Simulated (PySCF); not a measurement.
Computed magnetic data of one metal complex (SC-NEVPT2 in the d shell, PySCF, with spin-orbit coupling):

| T / K | χT / cm³ K mol⁻¹ | μeff / μB |
| --- | --- | --- |
| 2 | 1.786 | 3.78 |
| 5 | 1.827 | 3.82 |
| 10 | 1.834 | 3.83 |
| 20 | 1.836 | 3.83 |
| 30 | 1.837 | 3.83 |
| 50 | 1.838 | 3.83 |
| 75 | 1.839 | 3.83 |
| 100 | 1.840 | 3.84 |
| 150 | 1.842 | 3.84 |
| 200 | 1.844 | 3.84 |
| 250 | 1.846 | 3.84 |
| 300 | 1.848 | 3.84 |

Powder magnetisation at 2 K: 0.78 μB at 0.5 T, 1.43 μB at 1 T, 2.24 μB at 2 T, 2.61 μB at 3 T, 2.87 μB at 5 T, 2.94 μB at 7 T.

Task: Which of these complexes, all computed at model or optimised geometries, gave the data?
A. [CoBr4]2- (d7, tetrahedral)
B. [Mn(OH)6]2- (d3, octahedral)
C. [Cr(NCH)4]3+ (d3, tetrahedral)
D. [CoBr4]2- (d7, square planar)

Result: B. [Mn(OH)6]2- (d3, octahedral) has NEVPT2: 2S+1 = 4, 3.84 μB at 300 K, 3.83 μB at 10 K, 2.94 μB at 7 T. The others: [CoBr4]2- (d7, square planar) has NEVPT2: 2S+1 = 4, 5.82 μB at 300 K, 4.52 μB at 10 K, 2.65 μB at 7 T; [Cr(NCH)4]3+ (d3, tetrahedral) has NEVPT2: 2S+1 = 4, 3.45 μB at 300 K, 2.04 μB at 10 K, 1.26 μB at 7 T; [CoBr4]2- (d7, tetrahedral) has NEVPT2: 2S+1 = 4, 4.82 μB at 300 K, 4.66 μB at 10 K, 3.61 μB at 7 T.

On [Mn(OH)6]2-: An active orbital has only 0.70 squared overlap with the free ion's shell, so the metal shell alone is a small active space here.

Run times: 4 timed runs behind this (inputs of 5 to 13 atoms) took 15 to 44 s of wall time each, on one thread of various Arm Neoverse processors. The hosts were shared with other jobs.
